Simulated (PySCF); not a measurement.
A side-by-side comparison of computed properties.

First species: C7H7NO.
SMILES: `C=N/C(C=O)=C/C#CC`

Second species: C₇H₇NO.
Atom-mapped SMILES: `[CH3:1][C:2](=[O:3])[c:4]1[cH:5][cH:6][cH:7][cH:8][n:9]1` (hydrogens: H10, H11, H12 on C1; H13 on C5; H14 on C6; H15 on C7; H16 on C8)

Levels: PBE0/pcSseg-1 for dipole moment, HOMO energy, LUMO energy and HOMO–LUMO gap; GFN2-xTB for rotational constant A and rotational constant C. Geometries: GFN2-xTB. Each structure is a single optimised conformer of the isolated species, non-relativistic unless stated. Electronic properties by PySCF.

The conformers computed, where there is a choice (atom-mapped SMILES and torsion angles):
- `[CH2:1]=[N:2]/[C:3]([CH:4]=[O:5])=[CH:6]/[C:7]#[C:8][CH3:9]`: C1–N2–C3–C4 -47°, N2–C3–C4–O5 9°
- `[CH3:1][C:2](=[O:3])[c:4]1[cH:5][cH:6][cH:7][cH:8][n:9]1`: C1–C2–C4–C5 180°

Values for the first species:

| Quantity | Value |
| --- | --- |
| Dipole moment | 2.83 D |
| HOMO energy | -6.39 eV |
| LUMO energy | -2.29 eV |
| HOMO–LUMO gap | 4.10 eV |
| Rotational constant A | 4.057 GHz |
| Rotational constant C | 0.661 GHz |

Problem. Estimate the same properties for the second species, and the change in each.

Solution. 
```json
{"property": "dipole moment", "first": "2.83 D", "second": "3.29 D", "second less first": "+0.46 D"}
{"property": "HOMO energy", "first": "-6.39 eV", "second": "-7.23 eV", "second less first": "-0.84 eV"}
{"property": "LUMO energy", "first": "-2.29 eV", "second": "-1.92 eV", "second less first": "+0.37 eV"}
{"property": "HOMO–LUMO gap", "first": "4.10 eV", "second": "5.31 eV", "second less first": "+1.21 eV"}
{"property": "rotational constant A", "first": "4.057 GHz", "second": "3.776 GHz", "second less first": "-0.281 GHz"}
{"property": "rotational constant C", "first": "0.661 GHz", "second": "0.968 GHz", "second less first": "+0.307 GHz"}
```

On the first: A dipole of 2.83 D is allowed in C1, and pure rotational transitions are dipole-allowed. The dipole equals about 9.4 × 10⁻³⁰ C·m (1 D = 3.33564 × 10⁻³⁰ C·m).

On the second: The dipole equals about 11.0 × 10⁻³⁰ C·m (1 D = 3.33564 × 10⁻³⁰ C·m). A dipole of 3.29 D is allowed in Cs, and pure rotational transitions are dipole-allowed.

Cost: of two timed runs behind this (PBE0/pcSseg-1 NMR shielding; inputs of 16 atoms), the shorter needed 26 s of wall time and the longer 2.1 min, on one thread of Intel Xeon at 2.5 GHz (where recorded). Some hosts were shared with other jobs.
